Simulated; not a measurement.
Reactions of C$_{2}$H$_{8}$N$_{2}$ (`CNCN`).

Calculated with an electronic-structure code (gas phase, PBE0-D4/def2-TZVP geometries, no zero-point term in ΔE). CBS: MP2 limit from def2 TZ/QZ plus the TZ coupled-cluster correction, frozen cores. This one scheme is used for every species. Functionals use def2-TZVPP. For Ge outer-core shells are correlated without core-valence functions, which leaves a few kJ/mol of doubt a bond. Scalar relativity is left out up to krypton. Each species was taken in one conformer, which may not be the lowest.

```
                                                                    reaction  PBE0-D4 (eV)  MP2/CBS(def2) (eV)  r2SCAN-D4 (eV)  ωB97M-V (eV)
                                              `CNCN` + CH₃SH → `CNCSC` + NH₃         -0.25               -0.34           -0.27         -0.22
                                                 `CNCN` + H₂S → `CNCS` + NH₃         -0.07               -0.15           -0.07         -0.06
                                         `CNCN` + `N#CO` → `N#COCN` + CH₃NH₂         -0.11               -0.09           -0.18         -0.12
`CNCN` + `[CH3][Ge]([NH2])([OH])[Cl]` → `C[O][Ge]([CH3])([NH2])[Cl]` + `NCN`          0.31                0.33            0.29          0.29
                                   `CNCN` + `BS[SiH3]` → `CBS[SiH3]` + `NCN`         -0.82               -0.84           -0.84         -0.81
                                             `CNCN` + `BO` → `BOCN` + CH₃NH₂          0.07                0.11            0.04          0.06
```

Task: Give the CCSD(T)/CBS values in the same order. (Best estimate.)

Result: the program gave: -0.27, -0.10, -0.09, 0.30, -0.81, 0.07 eV.

Largest T1 diagnostic: 0.014, for `BS[SiH3]`.

Wall times of runs on species here (3 to 14 atoms): PBE0-D4/def2-TZVPP single point (16 runs), 0.25 to 13 s each on 2 to 4 threads, plus one NVIDIA H100 GPU for one of the runs; PBE0-D4/def2-TZVP vibrational analysis (13 runs), 2.9 s to 4.3 min each on 2 to 4 threads. They ran on various AMD EPYC, Arm Neoverse and Intel Xeon processors (where recorded). Some hosts and some GPUs were shared, and the program was a development build.
